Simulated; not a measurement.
Program: an electronic-structure code.

Input file:

```yaml
crystal:
  periodic: [false, false, false]
  atoms:
    - { symbol: Al, position_ang: [-0.203647, 1.955225, -0.499549] }
    - { symbol: "N", position_ang: [-0.211362, 0.233314, -0.078854] }
    - { symbol: C, position_ang: [-0.16035, -0.98211, 0.223844] }
    - { symbol: S, position_ang: [1.373244, -1.875847, 0.513396] }
    - { symbol: H, position_ang: [-0.170616, 2.326087, -2.049209] }
    - { symbol: H, position_ang: [-0.262905, 2.998399, 0.703882] }
    - { symbol: H, position_ang: [-1.060146, -1.635347, 0.344874] }
    - { symbol: H, position_ang: [0.787984, -3.076822, 0.785816] }
magnetization:
  spin_polarized: true
basis:
  gaussian: { orbitals: def2-SVP }
hamiltonian:
  xc: pbe
neb:
  order_check: false
  images: 7
  f_tol: 0.03
  max_iterations: 8
  max_displacement: 0.5
  optimiser: fire
  final_atoms:
    - { symbol: Al, position_ang: [0.04169254, 2.32097055, -0.25781705] }
    - { symbol: "N", position_ang: [-0.13140518, 0.32856118, -0.74238153] }
    - { symbol: C, position_ang: [-0.27279857, -0.5086675, 0.25853959] }
    - { symbol: S, position_ang: [0.56544492, -2.01500127, 0.58989099] }
    - { symbol: H, position_ang: [0.43836199, -0.01884993, -1.52718873] }
    - { symbol: H, position_ang: [-0.95145229, 2.05843943, 1.07100392] }
    - { symbol: H, position_ang: [-0.93337538, -0.19393836, 1.0895308] }
    - { symbol: H, position_ang: [1.33573396, -2.0286151, -0.53737798] }
  initial_path: idpp
  relax_end_points: true
```

Run as:

```bash
$ dft run input.yaml --threads 2 --pin off --max-ram 3072MiB --backend cpu --events-out ev --progress --plain --runs-dir out
```

**Question.** What does the program answer?

**Answer.** The input was rejected before any iteration.

```
Error: invalid value for `basis.gaussian`: such a run doesn't read neb.relax_end_points; remove what it names
```

Time and hardware: the PBE/def2-SVP path search behind this (8 atoms in its input) lasted 0.04 s of wall time on 2 threads of AMD EPYC 7R43 (Zen 3). The host was shared, so the time is rough. The program was a development build.
